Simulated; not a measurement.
Values are calculated unless marked as measured or tabulated.
Effect of the nuclear size on neutral protactinium, [Rn] 5f2 6d1 7s2. Code: a radial shooting solver on a logarithmic mesh with Libxc functionals. Model: Dirac Kohn-Sham, relativistic LDA (MacDonald-Vosko exchange, VWN5 correlation), spin-unpolarised, spherical densities, finite nucleus; open shells are shared between the two j in proportion to 2j + 1; Fermi nuclear charge, rms radius 5.6995 fm. The rms radius is varied about that value; shifts are against it.

rms radius (fm),total energy shift (eV),density at nucleus (e/bohr^3),1s1/2 shift (meV),2s1/2 shift (meV),6s1/2 shift (meV),6p1/2 shift (meV),7s1/2 shift (meV),5f7/2 shift (meV),7p1/2 (empty) shift (meV)
4.8845,-85.2,6.122e+06,-32900,-5480,-15.6,0.974,-1.19,2.66,0.508
5.5,-21.4,5.734e+06,-8260,-1380,-3.92,0.244,-0.299,0.668,0.127
5.6995,0,5.623e+06,0.000,0.000,0.000,0.000,0.000,0.000,0.000
6.0244,35.6,5.454e+06,13700,2290,6.51,-0.405,0.496,-1.11,-0.212
6.7083,113,5.139e+06,43800,7280,20.7,-1.29,1.58,-3.54,-0.674

Slopes of the eigenvalues against <r^2> in GHz/fm^2, as finite differences over the two radii next to the reference (eigenvalue slopes, not the field-shift constants of lines): 1s1/2 880000, 2s1/2 147000, 6s1/2 417, 6p1/2 -26.0, 7s1/2 31.8, 5f7/2 -71.2, 7p1/2 (empty) -13.6.

Time and hardware: 5 timed runs behind this took 0.23 to 0.24 s of wall time each (median 0.24 s), on one thread (processor not recorded).
